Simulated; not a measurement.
Results of a calculation; reference values are marked as such.
Correlation energies from several functionals, in hartree. Species: Mg [Ne] 3s2; Fr+ [Rn]; Ga3+ [Ar] 3d10; Ge25+ [He] 2s2 2p3; Rb [Kr] 5s1. Code: a radial shooting solver on a logarithmic mesh with Libxc functionals. Model: non-relativistic Kohn-Sham, exchange-only B88, spin-polarised, spherical densities, point nucleus. Every spin shell is full or empty, so the densities are truly spherical. Functionals are evaluated on that one density, not self-consistently.

| functional | Mg | Fr+ | Ga3+ | Ge25+ | Rb |
|---|---|---|---|---|---|
| PW92 | -0.88675 | -9.0589 | -2.6239 | -0.75143 | -3.3432 |
| VWN5 | -0.89086 | -9.0947 | -2.6365 | -0.75435 | -3.3582 |
| PBE | -0.40781 | -5.3591 | -1.3848 | -0.22434 | -1.7969 |
| PBEsol | -0.48224 | -5.9919 | -1.5822 | -0.27757 | -2.0533 |
| P86 | -0.46224 | -6.0221 | -1.5673 | -0.38663 | -2.0477 |
| AM05 | -0.79719 | -8.5471 | -2.4214 | -0.67406 | -3.0906 |
| OP (B88) | -0.44311 | -4.6076 | -1.3560 | -0.28575 | -1.7191 |
| TPSS | -0.41241 | -5.3567 | -1.3877 | -0.23020 | -1.7988 |
| Tao-Mo | -0.36761 | -5.2407 | -1.3223 | -0.19821 | -1.7174 |

Cost: 5 timed runs behind this took 0.08 to 0.26 s of wall time each (median 0.13 s), on one thread (processor not recorded).
